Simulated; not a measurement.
The lawrencium ion Lr3+, 100 electrons, occupied as [Rn] 5f13.5 6d0.5 (fractional occupations, a model configuration). Method: Dirac Kohn-Sham, PBE, spin-unpolarised, spherical densities, point nucleus; open shells are shared between the two j in proportion to 2j + 1; computed with a radial shooting solver on a logarithmic mesh with Libxc functionals.

Spin-orbit splittings of the eigenvalues, e(l+1/2) - e(l-1/2), with zeta = 2 splitting/(2l+1) and mean radii in bohr:

2p: occ. 6; splitting (eV) 6846; zeta (eV) 4564; <r> j=l-1/2 0.03730; <r> j=l+1/2 0.04918
3p: occ. 6; splitting (eV) 1624; zeta (eV) 1083; <r> j=l-1/2 0.1149; <r> j=l+1/2 0.1361
3d: occ. 10; splitting (eV) 303.4; zeta (eV) 121.4; <r> j=l-1/2 0.1165; <r> j=l+1/2 0.1225
4p: occ. 6; splitting (eV) 446.7; zeta (eV) 297.8; <r> j=l-1/2 0.2619; <r> j=l+1/2 0.3018
4d: occ. 10; splitting (eV) 77.58; zeta (eV) 31.03; <r> j=l-1/2 0.2947; <r> j=l+1/2 0.3059
4f: occ. 14; splitting (eV) 21.93; zeta (eV) 6.265; <r> j=l-1/2 0.2873; <r> j=l+1/2 0.2926
5p: occ. 6; splitting (eV) 118.7; zeta (eV) 79.12; <r> j=l-1/2 0.5498; <r> j=l+1/2 0.6328
5d: occ. 10; splitting (eV) 17.34; zeta (eV) 6.935; <r> j=l-1/2 0.6862; <r> j=l+1/2 0.7139
5f: occ. 13.5; splitting (eV) 2.723; zeta (eV) 0.7779; <r> j=l-1/2 0.9573; <r> j=l+1/2 0.9873
6p: occ. 6; splitting (eV) 19.21; zeta (eV) 12.81; <r> j=l-1/2 1.286; <r> j=l+1/2 1.545
6d: occ. 0.5; splitting (eV) 1.309; zeta (eV) 0.5238; <r> j=l-1/2 2.161; <r> j=l+1/2 2.270

Cost: the calculation behind this took 0.35 s (wall time) on one thread (processor not recorded).
